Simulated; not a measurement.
The numbers below are computed, except where a source is named.
Problem. Excited configurations of Th I: one electron is placed in a higher orbital outside [Rn] 6d1 7s2. The ground configuration is [Rn] 6d2 7s2. Level of theory: scalar-relativistic Kohn-Sham, PBE, spin-polarised, spherical densities, finite nucleus; open shells are filled with parallel spins first (spin-orbit coupling, left out, can overturn this in heavy ions); Fermi nuclear charge, rms radius 5.7848 fm (a radial shooting solver on a logarithmic mesh with Libxc functionals). Excitation = E - E(ground); binding = E(ion) - E, where the ion is the core of charge +1; n* = 1/sqrt(2 binding) in atomic units, and the quantum defect is n - n*.

outer orbital  excitation (eV)  binding (eV)     n*  quantum defect  eigenvalue (eV)  <r> (bohr)
6f                       5.536         0.994  3.700           2.300           -0.465       15.82
7p                       2.405         4.125  1.816           5.184           -2.286       5.349
7d                       4.918         1.612  2.905           4.095           -0.807       10.82
7f                       5.813         0.717  4.357           2.643           -0.400       26.50

Estimate the row for 5f.

Solution. excitation (eV) 0.304; binding (eV) 6.226; n* 1.478; quantum defect 3.522; eigenvalue (eV) -1.533; <r> (bohr) 1.787. The Delta-SCF ionisation energy is 6.530 eV (NIST Atomic Spectra Database: 6.307 eV, measured). Self-interaction in the functional shifts the binding energies and quantum defects, so they are the method's values and not measured ones. Open shells are spherical and high-spin; term and fine-structure splittings are not resolved. Spin-orbit splitting is averaged out at the scalar-relativistic level.

Timing: 7 timed runs behind this took 0.42 to 0.73 s of wall time each (median 0.44 s), on one thread of Arm Neoverse N1. The hosts were shared with other jobs.
